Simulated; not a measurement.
Reactions of `NC[SiH]([SiH3])S`.

Computed with an electronic-structure code on PBE0-D4/def2-TZVP structures; ΔE is electronic, products minus reactants. CBS: MP2 limit from def2 TZ/QZ plus the TZ coupled-cluster correction, frozen cores. This one scheme is used for every species. DFT in def2-TZVPP. Each species was taken in one conformer, which may not be the lowest. Close contacts that the SMILES don't draw, and that count in the energies: Al···N 2.27 Å in `BNC[CH2][AlH2]`.

```csv
reaction,CCSD/CBS(def2) (kJ/mol),HF/CBS(def2) (kJ/mol),r2SCAN-D4 (kJ/mol),ωB97M-V (kJ/mol),CCSD(T)/CBS(def2) (kJ/mol)
`NC[SiH]([SiH3])S` + `CNCF` → `F[SiH]([SiH3])S` + `CNCCN`,-165,-169,-153,-154,-162
`NC[SiH]([SiH3])S` + `CO[SiH](O)Cl` → `CO[SiH](Cl)O[SiH3]` + `NC[SiH2]S`,-104,-136,-90,-100,-99
`NC[SiH]([SiH3])S` + `BNC[CH2][AlH2]` → `BN[SiH]([SiH3])S` + `NCC[CH2][AlH2]`,-65,-76,-62,-61,-63
`NC[SiH]([SiH3])S` + `O[SiH2]S` → `[SiH3]O[SiH2]S` + `NC[SiH2]S`,-103,-134,-89,-99,-98
`NC[SiH]([SiH3])S` + `NC[SiH2]O` → `O[SiH2][SiH]([SiH3])S` + `NCCN`,15,13,14,23,15
`NC[SiH]([SiH3])S` + H₂O → `O[SiH]([SiH3])S` + CH₃NH₂,-97,-123,-98,-96,-93
`NC[SiH]([SiH3])S` + `[SH][AlH][SH]` → `[SiH3][S][AlH][SH]` + `NC[SiH2]S`,-57,-67,-52,-58,-56
```

Largest T1 diagnostic: 0.013, for `BN[SiH]([SiH3])S`.

Wall times of runs on species here: PBE0-D4/def2-TZVP vibrational analysis (12 runs), 0.8 s to 3.4 min each. They ran on 2 to 4 threads of various AMD EPYC, Arm Neoverse and Intel Xeon processors (where recorded). Some shared hosts; development build.
